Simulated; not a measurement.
Species: C2+. Configuration: [He] 3s2 (not the ground configuration). All-electron calculation, non-relativistic Kohn-Sham, PBEsol, spin-polarised, spherical densities, point nucleus. Program: a radial shooting solver on a logarithmic mesh with Libxc functionals.

Normalised radial functions P(r) = r R(r), r in bohr:

r	1s	3s
0.00837	0.2206	0.0306
0.01047	0.2726	0.0377
0.0131	0.3357	0.0465
0.01639	0.4118	0.0570
0.02067	0.5061	0.0700
0.02586	0.6138	0.0848
0.03235	0.7387	0.1019
0.04047	0.8804	0.1211
0.05063	1.0368	0.1420
0.06335	1.2028	0.1637
0.07989	1.3756	0.1850
0.09995	1.5295	0.2018
0.125	1.6526	0.2111
0.1564	1.7237	0.2077
0.1957	1.7212	0.1859
0.2448	1.6290	0.1398
0.3088	1.4347	0.0623
0.3863	1.1674	-0.0407
0.4833	0.8582	-0.1621
0.6046	0.5565	-0.2808
0.7564	0.3088	-0.3630
0.9464	0.1411	-0.3669
1.184	0.0506	-0.2588
1.493	0.0127	-0.0261
1.868	0.0023	0.2664
2.337	0.0003	0.5305
2.924	0.0000	0.6496
3.658	0.0000	0.5761
4.576	0.0000	0.3708
5.771	0.0000	0.1661
7.22	0.0000	0.0523
9.033	0.0000	0.0105

1s: eigenvalue -333.69 eV, 0 radial nodes, <r> = 0.269 bohr, 90 % of the charge inside 0.483 bohr. 3s: eigenvalue -17.460 eV, 2 radial nodes at r = 0.356, 1.53 bohr, <r> = 3.18 bohr, 90 % of the charge inside 4.59 bohr.

Timing: the run behind this needed 0.05 s on one thread (processor not recorded).
